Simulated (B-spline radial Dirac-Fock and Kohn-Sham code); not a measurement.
# Core and valence levels of Ds⁷¹⁺

System: darmstadtium as Ds⁷¹⁺, configuration 1s2 2s2 2p6 3s2 3p6 3d10 4s2 4p6 4d3 (predicted ground configuration); nuclear rms radius 6.0522 fm (A = 282).

Calculated with a radial atomic solver, using multi-electron Dirac-Fock with separately optimised hole states, Breit and Lamb-shift corrections added in first order. No correlation. Energies are counted from the vacuum level.

All terms are in eV, carry their sign (relaxation lowers the binding energy) and add up to the binding energy; ⟨r⟩ is the mean radius of the orbital in the initial state.

| subshell | −ε (Koopmans) | relaxation | Breit | self-energy | vacuum polarisation | binding energy | ⟨r⟩ (bohr) |
| --- | --- | --- | --- | --- | --- | --- | --- |
| K | 187851.4 | -81.29 | -924.12 | -746.84 | 252.17 | 186351.3 | 0.010 |
| L1 | 41712.4 | -31.48 | -130.40 | -141.39 | 47.97 | 41457.0 | 0.042 |
| L2 | 40664.5 | -38.78 | -214.96 | -29.41 | 11.21 | 40392.5 | 0.033 |
| L3 | 30857.7 | -28.20 | -95.28 | -12.79 | -1.24 | 30720.2 | 0.046 |
| M1 | 14419.2 | -8.02 | -30.33 | -33.58 | 11.87 | 14359.2 | 0.109 |
| M2 | 13938.0 | -9.45 | -48.75 | -7.99 | 3.12 | 13874.9 | 0.101 |
| M3 | 11489.1 | -6.51 | -21.10 | -4.02 | -0.40 | 11457.0 | 0.123 |
| M4 | 10771.1 | -8.88 | -19.99 | 1.55 | -0.45 | 10743.3 | 0.105 |
| M5 | 10340.4 | -7.87 | -13.68 | 0.56 | -0.40 | 10319.1 | 0.111 |
| N1 | 6788.0 | -1.23 | -10.27 | -11.16 | 3.96 | 6769.3 | 0.221 |
| N2 | 6554.2 | -1.45 | -15.92 | -2.63 | 1.07 | 6535.3 | 0.215 |
| N3 | 5721.9 | -0.99 | -6.78 | -1.40 | -0.14 | 5712.6 | 0.247 |
| N4,5 | 5317.6 | -1.09 | -4.91 | 0.26 | -0.14 | 5311.8 | 0.242 |

For the deepest level, K (1s), the Breit terms make up -0.496 % of the binding energy, QED -0.265 % and orbital relaxation -0.044 %.

Spin-orbit splittings: 2p 9672.3 eV, 3p 2417.9 eV, 3d 424.2 eV, 4p 822.6 eV.

Going to the tabulated ground configuration of the next ion removes an electron from N4,5 (4d), computed at 5311.8 eV. NIST lists 5400 ± 60 eV as the ionisation energy of this species (theoretical), +88.24 eV from the computed value. Where a p, d or f shell is open in either ion the computed value averages over both j values and all terms, while the table refers to the lowest levels; that difference holds spin-orbit splitting (largest in heavy or highly charged ions), term energies where several electrons share open shells, and correlation, and it can reach 10 % or more.
